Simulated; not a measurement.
Cost and result for the atomization energy of CH5AlSSi (9 atoms, 9 bonds).

Cartesian coordinates in Å:
```
C 0.364 -1.294 0.510
Al -1.078 -0.519 -0.565
Si 0.242 1.452 -0.599
S 0.248 0.364 1.325
H 1.367 -1.465 0.126
H 0.106 -2.048 1.254
H -2.617 -0.877 -0.608
H -0.262 2.822 -0.313
H 1.629 1.565 -1.131
```

Total charge 0; spin multiplicity 1. All single points use the PBE0-D4/def2-TZVP geometry. Program: an electronic-structure code. All runs use 2 threads of an Intel Xeon Platinum 8259CL on a shared host. Times are those of one run each, without the atoms' runs, and a repeat can differ threefold. Electronic energies, without spin–orbit coupling; frozen cores. CCSD(T)/CBS adds CCSD(T) − MP2 in def2-TZVPP to the MP2 limit, and its time is that of the two runs behind it. T1 = 0.014.

CCSD(T)/CBS is a level of theory with its own doubt, some kJ/mol a heavy atom from the limit and from the frozen cores, so smaller differences don't rank the functionals.

```
                             level  functions  wall time  atomization (kJ/mol)  difference from CCSD(T)/CBS  per bond
                  CCSD(T)/def2-SVP         93      3.8 s                2624.9                       -204.1     -22.7
                BLYP-D4/def2-TZVPP        227        7 s                2784.0                        -45.0      -5.0
                PBE0-D4/def2-TZVPP        227        8 s                2829.7                          0.7       0.1
                 B2PLYP/def2-TZVPP        227       11 s                2772.2                        -56.8      -6.3
               PBE-QIDH/def2-TZVPP        227       11 s                2814.1                        -14.9      -1.7
             r2SCANh-D4/def2-TZVPP        227       12 s                2836.6                          7.6       0.8
r2SCAN-D4/def2-TZVPP (with forces)        227       14 s                2851.0                         22.0       2.4
                ωB97X-V/def2-TZVPP        227       16 s                2849.3                         20.3       2.3
                 B97M-V/def2-TZVPP        227       17 s                2874.5                         45.5       5.1
  ωB97M-V/def2-TZVPP (with forces)        227       21 s                2837.7                          8.7       1.0
                    MP2/def2-QZVPP        417       35 s                2820.5                         -8.5      -0.9
                CCSD(T)/def2-TZVPP        227       77 s                2744.7                        -84.3      -9.4
                 CCSD(T)/CBS(def2)          –      110 s                2829.0                          0.0       0.0
```

From BLYP to BHLYP (50 % exact exchange), in def2-TZVPP and without D4, the atomization energy moves by −14.2 kJ/mol: exact exchange takes away binding that semilocal exchange gives to molecules. In def2-TZVPP, CCSD(T) changes the Hartree–Fock value by +693.1 kJ/mol (the triples alone add +48.5 kJ/mol) and MP2 changes it by +719.4 kJ/mol; breaking electron pairs costs correlation energy, which Hartree–Fock lacks. Leaving LDA and LC-ωPBE aside and taking each functional with its dispersion term where it has one, the values, not all of them listed here, spread over 122.3 kJ/mol, from BHLYP-D4 to B97M-V. LDA lies +368.5 kJ/mol from PBE without D4, its usual overbinding.
